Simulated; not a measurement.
The numbers below are computed, except where a source is named.
Species: neutral nickel. Configuration: [Ar] 3d7 4s2 4f1 (not the ground configuration). Level of theory: non-relativistic Kohn-Sham, LDA (Slater exchange, Perdew-Wang correlation), spin-unpolarised, spherical densities, point nucleus (a radial shooting solver on a logarithmic mesh with Libxc functionals).

Normalised radial functions P(r) = r R(r), r in bohr:

```
   r/bohr * 4f (the largest magnitude, 0.28, reaches the edge; | marks zero)
  0.01084 *
  0.01272 *
  0.01505 *
  0.01766 *
  0.02089 *
  0.02452 *
    0.029 *
  0.03403 *
  0.03994 *
  0.04725 *
  0.05544 *
  0.06559 *
  0.07697 *
  0.09105 *
   0.1068 *
   0.1264 *
   0.1483 *
   0.1741 *
   0.2059 *
   0.2416 *
   0.2858 *
   0.3354 *
   0.3968 *
   0.4656 *
   0.5508 *
   0.6464 *
   0.7585 *
   0.8973 *
    1.053 *
    1.246 *
    1.462 *
    1.729 |*
    2.029 |*
      2.4 |*
    2.817 | *
    3.306 |  *
     3.91 |   *
    4.589 |     *
    5.428 |        *
     6.37 |            *
    7.535 |                  *
    8.843 |                          *
    10.46 |                                   *
    12.28 |                                             *
    14.41 |                                                    *
    17.04 |                                                      *
       20 |                                                *
    23.66 |                                  *
    27.76 |                    *
    32.84 |        *
    38.54 |  *
    45.59 |*
     53.5 *
```

4f: eigenvalue -0.439 eV, 0 radial nodes, <r> = 17.5 bohr, 90 % of the charge inside 24.3 bohr.

Run time: the run behind this needed 0.15 s on one thread of Arm Neoverse N1. The host was shared with other jobs.
